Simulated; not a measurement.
Computed with an electronic-structure code on PBE0-D4/def2-TZVP structures; ΔE is electronic, products minus reactants. CCSD(T)/CBS is the MP2 limit (def2-TZVPP, def2-QZVPP) plus CCSD(T) − MP2 in def2-TZVPP, frozen cores. This one scheme is used for every species. DFT in def2-TZVPP. One conformer a species, not always the lowest.

`O[SiH2]F` + `C=C[SiH](O)O` → `C=C[SiH](O)O[SiH2]O` + H–F  (ligand exchange at the Si–F bond)

```json
{"level": "ωB97M-V", "ΔE (kcal/mol)": "6.4"}
{"level": "B2PLYP", "ΔE (kcal/mol)": "7.8"}
{"level": "CCSD/def2-TZVPP", "ΔE (kcal/mol)": "6.0"}
{"level": "MP2/CBS(def2)", "ΔE (kcal/mol)": "5.2"}
```

Question: What does CCSD(T)/CBS give? (Estimate.)

Answer: the program gave: +5.4 kcal/mol. The listed levels differ from it by 1.0, 2.4, 0.6, -0.2 kcal/mol.

Largest T1 diagnostic among the species: 0.012.

The D4 term adds −3.6 kcal/mol with B3LYP and −2.1 kcal/mol with PBE0; it sums over pairs of atoms, weighted by their polarisabilities, and B3LYP, whose exchange is more repulsive, gets the larger term. In def2-TZVPP, CCSD(T) changes the Hartree–Fock value by −2.8 kcal/mol (the triples alone add −0.4 kcal/mol) and MP2 changes it by −2.9 kcal/mol.

B3LYP here is the variant with VWN-RPA as its local correlation; programs differ in this.

CCSD(T)/CBS has its own doubt, a few kJ/mol and more with outer-core shells, so smaller differences from it don't rank the levels.

Wall-clock times of runs on species here (2 to 11 atoms): CCSD(T)/def2-QZVPP single point, 0.75 s on 2 threads; PBE0-D4/def2-TZVP vibrational analysis (3 runs), 1.2 s to 2.1 min each on 2 to 4 threads. The processor was Arm Neoverse V2 (where recorded). Some hosts were shared, and the program was a development build.
